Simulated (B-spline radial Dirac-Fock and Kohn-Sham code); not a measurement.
Bk³⁺: eigenvalues, ΔSCF and the reference

System: berkelium as Bk³⁺, [Rn] 5f7 7s1 (not the ground configuration).

The density-functional columns are spherical, spin-unpolarised Dirac-Kohn-Sham results without Breit or QED terms: −ε is minus the orbital energy of the initial state and ΔSCF the difference of two total energies. The reference in the last column comes from relaxed Dirac-Fock hole states (ΔSCF) with Breit and QED corrections and a finite nucleus. All numbers are from a B-spline atomic structure program, in eV; a selection of levels is shown. The Kohn-Sham columns are given as differences from the reference. For the 1s level of heavy atoms much of the gap between ΔSCF and the reference is the Breit and QED part, -888.3 eV here; for other levels the error of the functional can be larger.

```
level  LDA −ε − DF  LDA ΔSCF − DF  Dirac-Fock
   1s        +47.4         +890.4    131593.4
   2s       -186.0          -22.0     25311.1
2p1/2       -102.0         +115.1     24415.1
2p3/2       -156.8           +5.2     19479.2
   3s       -123.2          -73.3      6599.3
3p1/2        -95.9          -41.3      6192.9
3p3/2        -99.1          -53.4      5030.4
3d3/2        -73.5          -18.1      4400.5
3d5/2        -77.1          -24.6      4174.8
   4s        -74.3          -52.0      1800.3
4p1/2        -62.7          -40.2      1613.5
4p3/2        -61.2          -41.0      1299.7
4d3/2        -45.6          -25.2      1004.7
4d5/2        -45.4          -25.6       948.1
4f5/2        -23.6           -2.7       557.8
4f7/2        -24.1           -3.5       542.9
   5s        -29.5          -17.7       449.8
5p1/2        -23.4          -11.9       372.4
5p3/2        -24.8          -14.2       294.5
5d3/2        -13.6           -3.7       178.3
5d5/2        -13.7           -3.9       166.5
   5f         -5.2           +2.9       43.26
6p1/2         -5.6           +1.3       71.53
6p3/2         -5.0           +1.3       57.10
   7s         -1.9           +1.6       27.82
```

Values without a named source are computed, but for edge energies of neutral atoms, which are taken from tables.
